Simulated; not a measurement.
Reactions of `FCB(Cl)O[SiH3]`.

Isolated molecules relaxed with PBE0-D4/def2-TZVP; ΔE leaves out vibrations. CCSD(T)/CBS adds triple-zeta CCSD(T) − MP2 to the extrapolated MP2 energy (def2 sets, frozen cores). This one scheme is used for every species. Scalar relativity is left out up to krypton. One conformer a species, not always the lowest.

Problem. Order these by ΔE at CCSD(T)/CBS, lowest first. (An estimate is asked.)
A. `FCB(Cl)O[SiH3]` + `O[SiH2]F` → `FCO[SiH2]F` + `[SiH3]OBCl`
B. `FCB(Cl)O[SiH3]` + `O[CH2][ZnH]` → `[SiH3]O[CH2][ZnH]` + `OB(Cl)CF`
C. `FCB(Cl)O[SiH3]` + CH₄ → `CB(Cl)O[SiH3]` + `CF`
D. `FCB(Cl)O[SiH3]` + `OC(O)O` → `OC(O)O[SiH3]` + `OB(Cl)CF`
E. `FCB(Cl)O[SiH3]` + `BNCC` → `BN([SiH3])CC` + `OB(Cl)CF`

Solution. C (-7.7 kJ/mol), B (+3.7 kJ/mol), D (+14.6 kJ/mol), A (+51.8 kJ/mol), E (+65.0 kJ/mol).

Largest T1 diagnostic: 0.014, for `O[CH2][ZnH]`.

Wall-clock times of runs on species here: PBE0-D4/def2-TZVP vibrational analysis (12 runs), 1.7 s to 7.2 min each. They ran on 2 to 4 threads of various Arm Neoverse processors (where recorded). Some shared hosts; development build.
